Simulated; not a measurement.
Reactions of C₃H₆ClF (`CC(Cl)CF`).

Gas-phase electronic energies from the program, PBE0-D4/def2-TZVP geometries. CCSD(T)/CBS is the MP2 limit (def2-TZVPP, def2-QZVPP) plus CCSD(T) − MP2 in def2-TZVPP, frozen cores. This one scheme is used for every species. Functionals use def2-TZVPP. def2 core potentials past Kr. For Hf outer-core shells are correlated without core-valence functions, which leaves a few kJ/mol of doubt a bond. Each species was taken in one conformer, which may not be the lowest.

```csv
reaction,CCSD(T)/CBS(def2) (eV)
`CC(Cl)CF` + H₂ → `CCCF` + HCl,-0.72
`CC(Cl)CF` + ethylene → `C=CC(C)Cl` + fluoromethane,0.04
`CC(Cl)CF` + `C1=NCOC1` → `CC1C=NCO1` + `FCCCl`,-0.02
`CC(Cl)CF` + `O[SiH2]F` → `FCO[SiH2]F` + `CCCl`,?
`CC(Cl)CF` + `C[S][Hf]([OH])([F])[Cl]` → `C[O][Hf]([F])([Cl])[S]C` + `FCCCl`,?
`CC(Cl)CF` + `CBS` → `CB(S)CF` + `CCCl`,-0.17
```

(1) Fill in the missing values. (Best estimate.)

Largest T1 diagnostic: 0.015, for `C[S][Hf]([OH])([F])[Cl]`.

## Answers

(1) The program gave: `CC(Cl)CF` + `O[SiH2]F` → `FCO[SiH2]F` + `CCCl`: +0.38 eV; `CC(Cl)CF` + `C[S][Hf]([OH])([F])[Cl]` → `C[O][Hf]([F])([Cl])[S]C` + `FCCCl`: +0.61 eV.

Wall-clock times of runs on species here: PBE0-D4/def2-TZVP vibrational analysis (13 runs), 0.15 s to 3.9 min each. They ran on 2 to 4 threads of various AMD EPYC, Arm Neoverse and Intel Xeon processors (where recorded). Some shared hosts; development build.
